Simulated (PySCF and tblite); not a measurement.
The numbers below are computed, except where a source is named.
C₈H₁₂, numbered as in [CH2:1]=[CH:2]/[CH:3]=[C:4](\[CH3:5])[CH:6]1[CH2:7][CH2:8]1.

Geometries GFN2-xTB; weights from CAM-B3LYP-D3(BJ)/pcSseg-1 (IEF-PCM, cyclohexane) energies and GFN2-xTB thermal corrections, with symmetry numbers and mirror pairs. Conformers within 2.5 kcal/mol (GFN2-xTB free energy) were kept, 6 at most. Of two unlike H on one atom, a is the less shielded (CAM-B3LYP/pcSseg-1 (IEF-PCM, cyclohexane)). Run with PySCF (density fitting) and tblite.

An NOE distance is ⟨r⁻⁶⟩^(−1/6) over all pairs of like atoms and, for the average, over conformers.

Torsions listed: C1–C2–C3–C4, C5–C4–C6–C7. Of a mirror pair one member is shown.

```
conformer        shape  weight %
        1   179°, 156°      83.8
        2  180°, -145°      16.2
```

Task: Which H–H contacts under 3.5 Å would NOEs report (pairs on one atom left out) at 298.15 K?

Result: 
| pair | in 1 (Å) | in 2 (Å) | average (Å) |
| --- | --- | --- | --- |
| H1a ··· H3 | 2.44 | 2.41 | 2.43 |
| H1b ··· H2 | 2.44 | 2.43 | 2.43 |
| H3 ··· H7b/H8b | 2.47 | 2.30 | 2.43 |
| H6 ··· H7a/H8a | 2.49 | 2.48 | 2.49 |
| H2 ··· H5 | 2.62 | 2.42 | 2.58 |
| H5 ··· H6 | 2.89 | 2.67 | 2.85 |
| H1a ··· H2 | 3.06 | 3.05 | 3.06 |
| H2 ··· H3 | 3.08 | 3.08 | 3.08 |
| H6 ··· H7b/H8b | 3.10 | 3.09 | 3.09 |

Longer pairs under the limit may be missing.

Run time: the calculation behind this (20 atoms in its input) took 94 s on one thread of Intel Xeon Platinum 8488C. The host was shared with other jobs.
